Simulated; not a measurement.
AlMe2(CN) (C₃H₆AlN). The state is a singlet with charge 0. Geometry relaxed at PBE0-D4/def2-SVP.

```xyz
11

Al    0.226    0.180    0.016
C    -1.526    0.983   -0.240
H    -2.167    0.807    0.640
H    -2.050    0.529   -1.098
H    -1.480    2.071   -0.407
C     0.598   -1.720    0.183
H     0.359   -2.248   -0.757
H    -0.031   -2.182    0.963
H     1.651   -1.933    0.426
C     1.755    1.396    0.109
N     2.665    2.118    0.164
```

(1) Estimate the harmonic wavenumbers at RKS PBE0-D4/def2-SVP (unscaled). Is this a minimum?

Answers

(1) 46i, 39i, 107, 148, 158, 263, 331, 475, 572, 619, 623, 686, 738, 753, 1217, 1218, 1413, 1416, 1419, 1428, 2328, 3044, 3045, 3133, 3134, 3163, 3163 cm⁻¹. No: 2 imaginary modes, a saddle point. Zero-point energy 206.9 kJ/mol. Hardware: 4 threads of Arm Neoverse V2 on a shared host. Wall time 46 s.
